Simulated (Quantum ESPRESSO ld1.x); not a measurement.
All-electron atom: the protactinium ion Pa27+ in [Kr] 4d10 4f14 5s2 5p2. Calculated with ld1.x of Quantum ESPRESSO 7.5: scalar-relativistic Kohn-Sham, LDA (Slater exchange, VWN5 correlation), spin-polarised, spherical densities, point nucleus; open shells are filled with parallel spins first.

X-ray form factor f0, the Fourier transform of the density (f0(0) = 64):

sin(theta)/lambda (1/angstrom)  f0 (electrons)
0.05                                    63.872
0.1                                     63.492
0.15                                    62.867
0.2                                     62.012
0.25                                    60.944
0.3                                     59.684
0.4                                     56.691
0.5                                     53.242
0.6                                     49.549
0.8                                     42.122
1                                       35.403
1.25                                    28.563
1.5                                     23.452
2                                       17.235

Timing: the calculation behind this took 0.85 s of wall time on one thread (processor not recorded).
